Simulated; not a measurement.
Results of a calculation; reference values are marked as such.
Am73+, configuration [Ar] 3d4 (the NIST ground configuration).

Code: a radial shooting solver on a logarithmic mesh with Libxc functionals. Model: non-relativistic Kohn-Sham, TPSS, spin-polarised, spherical densities, point nucleus; open shells are filled with parallel spins first (spin-orbit coupling, left out, can overturn this in heavy ions); meta-GGA in the generalised Kohn-Sham scheme; relativity is left out, which matters for an element this heavy.

Energy parts (hartree):
part                       energy
total                 -21797.7057
kinetic                21796.5580
electron-nucleus      -45761.1102
Hartree                 2410.7177
exchange-correlation    -243.8711

Orbitals (lengths in bohr, moments of r in powers of bohr; <r^-3> diverges for s and p1/2; r(90%) holds 90 % of the orbital's charge):
orbital  occ.  eigenvalue (hartree)      <r>      <r^2>  <r^-3>  r(90%)
1s up       1             -4157.772  0.01591  0.0003380       -  0.0283
1s down     1             -4157.770  0.01591  0.0003380       -  0.0283
2s up       1             -893.0100  0.06608   0.005107       -   0.101
2s down     1             -891.8875  0.06602   0.005099       -   0.101
2p up       3             -872.8575  0.05570   0.003745   31430  0.0896
2p down     3             -872.0371  0.05565   0.003737   31500  0.0895
3s up       1             -356.4596   0.1568    0.02794       -   0.227
3s down     1             -355.4761   0.1571    0.02802       -   0.227
3p up       3             -347.9022   0.1478    0.02516    8060   0.218
3p down     3             -346.7615   0.1481    0.02526    8003   0.219
3d up       4             -333.6678   0.1269    0.01853    1482   0.193
3d down     0             -332.1004   0.1272    0.01862    1477   0.193

The highest occupied level is 3d up at -9079.6 eV. Spin moment in Bohr magnetons: 4. Summed over all electrons, <r^2> = 0.3147 bohr^2, which gives a Langevin (diamagnetic) susceptibility term of -0.249 x 10^-6 cm^3/mol. The electron density at the nucleus is 6.174e+05 e/bohr^3. For comparison, the ionisation energy in NIST's Atomic Spectra Database is 9380 eV (theoretical). In exact Kohn-Sham theory the highest level is minus the ionisation energy; the functional's error, spin-orbit coupling or QED terms that a run lacks, the filling of open shells and the uncertainty of a tabulated value can all part the two. Virial ratio -V/T = 2.00005. The density falls to 0.001 e/bohr^3 at r = 0.48 bohr. The spin density at the nucleus is -21.17 e/bohr^3 (1s -1.25, 2s -71.02, 3s 51.11).

The calculation behind this needed 0.1 s on one thread (processor not recorded).
